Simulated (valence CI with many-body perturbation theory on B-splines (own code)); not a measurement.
No88+: calculated level list

Calculated by relativistic CI+MBPT: four valence electrons over a frozen Dirac-Fock core [Ne], radial functions for each j: 11 s, 11 p, 9 d, 7 f, 5 g, 2 h, 1 i, with the one-electron correlation potential Σ1 (screened to all orders), the two-electron term Σ2, the three-electron term Σ3, Breit, model QED; selected single and double excitations, second order for the rest (own B-spline code, finite nucleus).

No measured spectrum was set against this ion. As an estimate, large intervals hold to a few tenths of a per cent, small ones and those within an open d or f shell to about a per cent.

Levels 46 to 77 of 77, with energies above the lowest level, (3s^2 3p1/2^2) J=0. "Leading %" is the weight of the configuration and term that name the level; weights of strongly mixed levels are sums over their largest components and can fall short. In the jj column 3d3/2^4 stands for four electrons in 3d with j = 3/2.

```csv
No.,Configuration,Term,J,E (eV),Leading %,Second component,Leading jj
46,3s²3d²,³F,2,4318.6,33,16 % 3s3p²3d ³F,3s 3p1/2 3p3/2 3d3/2 (47 %)
47,3s²3d²,³P,0,4356.3,35,32 % 3s3p²3d ³P,3s^2 3d3/2^2 (55 %)
48,3s3p3d²,⁵G°,2,4471.0,32,24 % 3s3p3d² ³F°,3s 3p1/2 3d3/2^2 (71 %)
49,3s3p²3d,⁵D,4,4491.4,46,35 % 3s3p²3d ⁵F,3s 3p1/2 3p3/2 3d5/2 (99 %)
50,3p³3d,³P°,0,4502.0,43,15 % 3p³3d ⁵D°,3p1/2^2 3p3/2 3d3/2 (66 %)
51,3s3p3d²,⁵G°,3,4505.7,14,13 % 3s3p3d² ³G°,3s 3p1/2 3d3/2^2 (68 %)
52,3s3p3d²,⁵G°,2,4507.7,20,14 % 3p³3d ³D°,3p1/2^2 3p3/2 3d3/2 (53 %)
53,3p³3d,³D°,1,4514.8,28,22 % 3p³3d ³P°,3p1/2^2 3p3/2 3d3/2 (81 %)
54,3s3p²3d,³P,2,4523.0,34,17 % 3s3p²3d ⁵P,3s 3p1/2 3p3/2 3d5/2 (96 %)
55,3s3p²3d,³G,5,4525.4,64,36 % 3s3p²3d ⁵F,3s 3p1/2 3p3/2 3d5/2 (100 %)
56,3p³3d,³F°,3,4532.7,18,15 % 3p³3d ³G°,3p1/2^2 3p3/2 3d3/2 (67 %)
57,3s3p²3d,³F,3,4536.5,37,34 % 3s3p²3d ⁵P,3s 3p1/2 3p3/2 3d5/2 (99 %)
58,3s3p²3d,³D,3,4552.2,58,14 % 3s3p²3d ³F,3s 3p1/2 3p3/2 3d5/2 (95 %)
59,3s3p²3d,³P,1,4556.9,32,28 % 3s3p²3d ³D,3s 3p1/2 3p3/2 3d5/2 (99 %)
60,3s3p²3d,³F,4,4559.2,41,32 % 3s3p²3d ¹G,3s 3p1/2 3p3/2 3d5/2 (95 %)
61,3s3p²3d,¹D,2,4565.0,34,16 % 3s3p²3d ³P,3s 3p1/2 3p3/2 3d5/2 (97 %)
62,3s3p3d²,³D°,1,4572.4,34,22 % 3s3p3d² ⁵F°,3s 3p1/2 3d3/2^2 (97 %)
63,3s3p²3d,³D,3,4572.7,30,17 % 3s²3d² ³F,3s 3p1/2 3p3/2 3d5/2 (82 %)
64,3s3p3d²,³P°,0,4575.1,35,30 % 3s3p3d² ⁵D°,3s 3p1/2 3d3/2^2 (66 %)
65,3s3p²3d,³F,4,4575.9,48,21 % 3s3p²3d ³G,3s 3p1/2 3p3/2 3d5/2 (83 %)
66,3s3p²3d,³P,1,4580.0,19,17 % 3s²3d² ³P,3s 3p1/2 3p3/2 3d5/2 (82 %)
67,3s3p3d²,³P°,1,4584.9,23,22 % 3s3p3d² ³D°,3s 3p1/2 3d3/2^2 (84 %)
68,3s3p3d²,³D°,2,4590.4,15,13 % 3s3p3d² ⁵F°,3s 3p1/2 3d3/2^2 (82 %)
69,3s²3d²,³P,2,4597.6,15,13 % 3s3p²3d ¹D,3s 3p1/2 3p3/2 3d5/2 (70 %)
70,3s3p²3d,³F,3,4599.8,21,20 % 3s3p²3d ¹F,3s 3p1/2 3p3/2 3d5/2 (81 %)
71,3s3p²3d,³D,1,4600.3,28,22 % 3s3p²3d ³S,3s 3p1/2 3p3/2 3d5/2 (91 %)
72,3s3p²3d,³P,0,4603.9,53,41 % 3s3p²3d ¹S,3s 3p1/2 3p3/2 3d5/2 (96 %)
73,3s3p²3d,³D,2,4617.1,33,27 % 3s3p²3d ³P,3s 3p1/2 3p3/2 3d5/2 (99 %)
74,3s²3d²,³F,3,4651.4,59,13 % 3s3p²3d ³F,3s^2 3d3/2 3d5/2 (59 %)
75,3s²3d²,¹G,4,4661.4,61,18 % 3s²3d² ³F,3s^2 3d3/2 3d5/2 (79 %)
76,3s²3d²,³P,2,4664.5,33,17 % 3s²3d² ¹D,3s^2 3d3/2 3d5/2 (66 %)
77,3s²3d²,³P,1,4670.9,74,10 % 3s3p²3d ³P,3s^2 3d3/2 3d5/2 (74 %)
```

The run behind this took 3.2 min of wall time on one thread of Intel Xeon Platinum 8488C (Sapphire Rapids). The host was shared with other jobs, which can slow a run.
